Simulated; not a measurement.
Reactions of ClGaH4O2Si, SMILES `[OH][Ga]([Cl])[O][SiH3]`.

Calculated with an electronic-structure code (gas phase, PBE0-D4/def2-TZVP geometries, no zero-point term in ΔE). CCSD(T)/CBS adds triple-zeta CCSD(T) − MP2 to the extrapolated MP2 energy (def2 sets, frozen cores). This one scheme is used for every species. No spin–orbit coupling; open shells (•) take unrestricted orbitals. def2 core potentials past Kr. For Ga, Ge, In, Y outer-core shells are correlated without core-valence functions, which leaves a few kJ/mol of doubt a bond. Scalar relativity is left out up to krypton. One conformer a species, not always the lowest.

Question: Order these by ΔE at CCSD(T)/CBS, lowest first. (An estimate is asked.)
A. `[OH][Ga]([Cl])[O][SiH3]` + `[OH][In]([F])[F]` → `[OH][Ga]([OH])[Cl]` + `[F][In]([F])[O][SiH3]`
B. `[OH][Ga]([Cl])[O][SiH3]` + `CCC([SiH3])Cl` → `[SiH3]CC([SiH3])Cl` + `C[O][Ga]([OH])[Cl]`
C. `[OH][Ga]([Cl])[O][SiH3]` → `[SiH3][O][Ga][Cl]`• + `[OH]`•
D. `[OH][Ga]([Cl])[O][SiH3]` + `[NH2][Y]([F])[Cl]` → `[NH2][Ga]([Cl])[O][SiH3]` + `[OH][Y]([F])[Cl]`
E. `[OH][Ga]([Cl])[O][SiH3]` + `[CH3][GeH2][F]` → `[CH3][GeH]([F])[SiH3]` + `[OH][Ga]([OH])[Cl]`
F. `[OH][Ga]([Cl])[O][SiH3]` + H–F → `[F][Ga]([Cl])[O][SiH3]` + H₂O
G. `[OH][Ga]([Cl])[O][SiH3]` + `C=N` → `C=[N][Ga]([OH])[Cl]` + silanol

Answer: D (-67.1 kJ/mol), F (-16.4 kJ/mol), A (+1.1 kJ/mol), G (+56.6 kJ/mol), E (+85.8 kJ/mol), B (+172.0 kJ/mol), C (+457.0 kJ/mol).

Largest T1 diagnostic: 0.018, for `[OH][In]([F])[F]`.

Wall times of runs on species here (2 to 14 atoms): PBE0-D4/def2-TZVP relaxation (20 runs), 0.76 to 97 s each on 2 to 4 threads, plus one NVIDIA H100 GPU for 4 of the runs; PBE0-D4/def2-TZVP vibrational analysis (17 runs), 0.8 s to 4 min each on 2 to 4 threads, plus one NVIDIA H100 GPU for one of the runs. They ran on various AMD EPYC, Arm Neoverse and Intel Xeon processors (where recorded). Some hosts and some GPUs were shared with other jobs. The program was a development build.
